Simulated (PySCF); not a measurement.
Species: (Me2In-mu-SbH2)2, C4H16In2Sb2.
Bonds: In1–C2, In1–C3, In1–Sb4, In1–Sb8, Sb4–In5, In5–C6, In5–C7, In5–Sb8. Hydrogens: H9, H10, H11 on C2; H12, H13, H14 on C3; H15, H16 on Sb4; H17, H18, H19 on C6; H20, H21, H22 on C7; H23, H24 on Sb8.

Theory: PySCF 2.14.0, PBE0-D3(BJ)/def2-SVP geometry optimisation, gas phase, def2 core potentials past Kr.

Some entries are withheld. Bonds in one row agree within 0.01 Å.

| coordinate | value |
| --- | --- |
| In1–C2 and 3 like bonds | ? |
| In1–Sb4, In5–Sb8 | ? |
| In1–Sb8, Sb4–In5 | ? |
| C2–H9 and 11 like bonds | 1.100 Å |
| Sb4–H15 and 3 like bonds | 1.716 Å |
| C2–In1–C3 | ? |
| C2–In1–Sb4 | ? |
| C2–In1–Sb8 | ? |
| C3–In1–Sb4 | ? |
| C3–In1–Sb8 | ? |
| Sb4–In1–Sb8 | ? |
| In1–Sb4–In5 | 61.0° |

**Question.** Fill in the missing values.

**Answer.** 
- In1–C2 and 3 like bonds = 2.165 Å (ends: indium bonded to 2 C and 2 Sb; carbon bonded to In and 3 H); 0.02 Å below the sum of covalent radii, 2.18 Å.
- In1–Sb4, In5–Sb8 = 3.113 Å (ends: indium bonded to 2 C and 2 Sb; antimony bonded to 2 In and 2 H); 0.30 Å above the sum of covalent radii, 2.81 Å.
- In1–Sb8, Sb4–In5 = 2.980 Å (ends: indium bonded to 2 C and 2 Sb; antimony bonded to 2 In and 2 H); 0.17 Å above the sum of covalent radii, 2.81 Å.
- C2–In1–C3 = 132.2°, at the indium bonded to 2 C and 2 Sb; the outer atoms are 3.959 Å apart.
- C2–In1–Sb4 = 104.3°, at the indium bonded to 2 C and 2 Sb; the outer atoms are 4.209 Å apart.
- C2–In1–Sb8 = 106.1°, at the indium bonded to 2 C and 2 Sb; the outer atoms are 4.141 Å apart.
- C3–In1–Sb4 = 101.5°, at the indium bonded to 2 C and 2 Sb; the outer atoms are 4.132 Å apart.
- C3–In1–Sb8 = 97.3°, at the indium bonded to 2 C and 2 Sb; the outer atoms are 3.899 Å apart.
- Sb4–In1–Sb8 = 116.4°, at the indium bonded to 2 C and 2 Sb; the outer atoms are 5.179 Å apart.

Radii are Cordero's, carbon taken as 0.76, 0.73 or 0.69 Å for four, three, and two or fewer neighbours.

No frequency check. One conformer, not necessarily the lowest (C2–In1–Sb4–In5 -98°, C2–In1–Sb8–In5 98°, In1–Sb4–In5–C6 98°, Sb4–In5–Sb8–In1 18°).

Time: 14 min wall, 30 min CPU; peak memory 1.7 GiB. Hardware: 2 threads, Intel Xeon 6975P-C (x86_64), on a shared host. This is the geometry optimisation.
